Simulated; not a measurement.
Reactions of `CCOC(=O)CC`.

Program: an electronic-structure code. Geometries: PBE0-D4/def2-TZVP. ΔE: electronic, gas phase. CBS: MP2 limit from def2 TZ/QZ plus the TZ coupled-cluster correction, frozen cores. This one scheme is used for every species. Elements past krypton have def2 core potentials. For Mo outer-core shells are correlated without core-valence functions, which leaves a few kJ/mol of doubt a bond. One conformer a species, not always the lowest.

| reaction | CCSD(T)/CBS(def2) (kcal/mol) |
| --- | --- |
| `CCOC(=O)CC` + `CC(C)(C)N` → `CCNC(C)(C)C` + `CCC(=O)O` | 1.3 |
| `CCOC(=O)CC` + `CNC` → `CCC(=O)N(C)C` + `CCO` | 0.3 |
| `CCOC(=O)CC` + H₂S → `CCS` + `CCOC=O` | 9.4 |
| `CCOC(=O)CC` + H₂ → `CCC=O` + `CCO` | 6.9 |
| `CCOC(=O)CC` + `CCBS` → `CCBSC` + `CCC(=O)OC` | 4.6 |
| `CCOC(=O)CC` + `BNC` → `BN(C)CC` + `CCOC=O` | ? |
| `CCOC(=O)CC` + `[O]=[Mo]([OH])([OH])([Cl])[Cl]` → `C[O][Mo](=[O])([OH])([Cl])[Cl]` + `CCC(=O)OC` | ? |
| `CCOC(=O)CC` + `CCc1ccccc1` → `CCCCc1ccccc1` + `CCC(=O)O` | -7.5 |

(1) Fill in the missing values. (An estimate is asked.)

Largest T1 diagnostic: 0.024, for `[O]=[Mo]([OH])([OH])([Cl])[Cl]`.

## Answers

(1) Computed: `CCOC(=O)CC` + `BNC` → `BN(C)CC` + `CCOC=O`: +11.9 kcal/mol; `CCOC(=O)CC` + `[O]=[Mo]([OH])([OH])([Cl])[Cl]` → `C[O][Mo](=[O])([OH])([Cl])[Cl]` + `CCC(=O)OC`: +9.5 kcal/mol.

Wall-clock times of runs on species here: PBE0-D4/def2-TZVP vibrational analysis (13 runs), 0.15 s to 17 min each. They ran on 2 to 4 threads of various AMD EPYC, Arm Neoverse and Intel Xeon processors (where recorded), plus one NVIDIA H100 GPU for 2 of the runs. Some shared hosts and GPUs; development build.
